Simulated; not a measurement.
Reactions of `[SiH3]C[CH2][GeH3]`.

Isolated molecules relaxed with PBE0-D4/def2-TZVP; ΔE leaves out vibrations. CBS: MP2 limit from def2 TZ/QZ plus the TZ coupled-cluster correction, frozen cores. This one scheme is used for every species. Functionals use def2-TZVPP. B3LYP here is the variant with VWN-RPA as its local correlation; programs differ in this. Elements past krypton have def2 core potentials. For Ge, Sb, Se outer-core shells are correlated without core-valence functions, which leaves a few kJ/mol of doubt a bond. Scalar relativity is left out up to krypton. Each species was taken in one conformer, which may not be the lowest.

```json
{"reaction": "`[SiH3]C[CH2][GeH3]` + H₂Se → `[SiH3]CC[SeH]` + GeH₄", "ωB97X-V (kJ/mol)": "22", "PBE0-D4 (kJ/mol)": "22", "MP2/CBS(def2) (kJ/mol)": "25", "B3LYP-D4 (kJ/mol)": "21", "CCSD(T)/CBS(def2) (kJ/mol)": "25"}
{"reaction": "`[SiH3]C[CH2][GeH3]` + `BO` → `BO[CH2][GeH3]` + `C[SiH3]`", "ωB97X-V (kJ/mol)": "41", "PBE0-D4 (kJ/mol)": "45", "MP2/CBS(def2) (kJ/mol)": "56", "B3LYP-D4 (kJ/mol)": "38", "CCSD(T)/CBS(def2) (kJ/mol)": "49"}
{"reaction": "`[SiH3]C[CH2][GeH3]` + `[NH2][SbH][OH]` → `[OH][SbH][NH][SiH3]` + `C[CH2][GeH3]`", "ωB97X-V (kJ/mol)": "-69", "PBE0-D4 (kJ/mol)": "-65", "MP2/CBS(def2) (kJ/mol)": "-73", "B3LYP-D4 (kJ/mol)": "-71", "CCSD(T)/CBS(def2) (kJ/mol)": "-70"}
{"reaction": "`[SiH3]C[CH2][GeH3]` + `FCS` → `FCSC[SiH3]` + `[CH3][GeH3]`", "ωB97X-V (kJ/mol)": "-11", "PBE0-D4 (kJ/mol)": "-12", "MP2/CBS(def2) (kJ/mol)": "-12", "B3LYP-D4 (kJ/mol)": "-12", "CCSD(T)/CBS(def2) (kJ/mol)": "-10"}
{"reaction": "`[SiH3]C[CH2][GeH3]` + `CC=C=N` → `CC([SiH3])=C=N` + `C[CH2][GeH3]`", "ωB97X-V (kJ/mol)": "-26", "PBE0-D4 (kJ/mol)": "-28", "MP2/CBS(def2) (kJ/mol)": "-32", "B3LYP-D4 (kJ/mol)": "-28", "CCSD(T)/CBS(def2) (kJ/mol)": "-27"}
{"reaction": "`[SiH3]C[CH2][GeH3]` + `[NH2][AlH2]` → `[AlH2][NH][SiH3]` + `C[CH2][GeH3]`", "ωB97X-V (kJ/mol)": "-60", "PBE0-D4 (kJ/mol)": "-56", "MP2/CBS(def2) (kJ/mol)": "-61", "B3LYP-D4 (kJ/mol)": "-60", "CCSD(T)/CBS(def2) (kJ/mol)": "-60"}
{"reaction": "`[SiH3]C[CH2][GeH3]` + `BNC` → `B[N](C)[GeH3]` + `CC[SiH3]`", "ωB97X-V (kJ/mol)": "-16", "PBE0-D4 (kJ/mol)": "-11", "MP2/CBS(def2) (kJ/mol)": "-16", "B3LYP-D4 (kJ/mol)": "-15", "CCSD(T)/CBS(def2) (kJ/mol)": "-15"}
{"reaction": "`[SiH3]C[CH2][GeH3]` + `N=C(F)F` → `FC(F)=N[SiH3]` + `C[CH2][GeH3]`", "ωB97X-V (kJ/mol)": "-59", "PBE0-D4 (kJ/mol)": "-54", "MP2/CBS(def2) (kJ/mol)": "-61", "B3LYP-D4 (kJ/mol)": "-61", "CCSD(T)/CBS(def2) (kJ/mol)": "-57"}
{"reaction": "`[SiH3]C[CH2][GeH3]` + `O[SiH](F)[SiH3]` → `O[SiH]([SiH3])[GeH3]` + `FCC[SiH3]`", "ωB97X-V (kJ/mol)": "186", "PBE0-D4 (kJ/mol)": "177", "MP2/CBS(def2) (kJ/mol)": "213", "B3LYP-D4 (kJ/mol)": "184", "CCSD(T)/CBS(def2) (kJ/mol)": "199"}
{"reaction": "`[SiH3]C[CH2][GeH3]` + NH₃ → `NC[CH2][GeH3]` + SiH₄", "ωB97X-V (kJ/mol)": "59", "PBE0-D4 (kJ/mol)": "64", "MP2/CBS(def2) (kJ/mol)": "71", "B3LYP-D4 (kJ/mol)": "62", "CCSD(T)/CBS(def2) (kJ/mol)": "65"}
```

Largest T1 diagnostic: 0.014, for `[NH2][SbH][OH]`.

Wall-clock times of runs on species here (3 to 14 atoms): PBE0-D4/def2-TZVPP single point (28 runs), 0.45 to 4.9 s each on 2 to 4 threads, plus one NVIDIA H100 GPU for one of the runs; B3LYP-D4/def2-TZVPP single point (28 runs), 0.65 to 7.5 s each on 2 to 4 threads, plus one NVIDIA H100 GPU for one of the runs; wB97X-V/def2-TZVPP single point (28 runs), 1.3 to 13 s each on 2 to 4 threads, plus one NVIDIA H100 GPU for one of the runs; PBE0-D4/def2-TZVP relaxation (28 runs), 2 s to 7.6 min each on 2 to 4 threads, plus one NVIDIA H100 GPU for 2 of the runs; CCSD(T)/def2-TZVPP single point (28 runs), 1 s to 9.1 min each on 2 to 4 threads, plus one NVIDIA H100 GPU for 2 of the runs; PBE0-D4/def2-TZVP vibrational analysis (21 runs), 4.5 s to 5 min each on 2 to 4 threads, plus one NVIDIA H100 GPU for one of the runs. They ran on various AMD EPYC and Arm Neoverse processors (where recorded). Some hosts and some GPUs were shared, so the times are rough. The program was a development build.
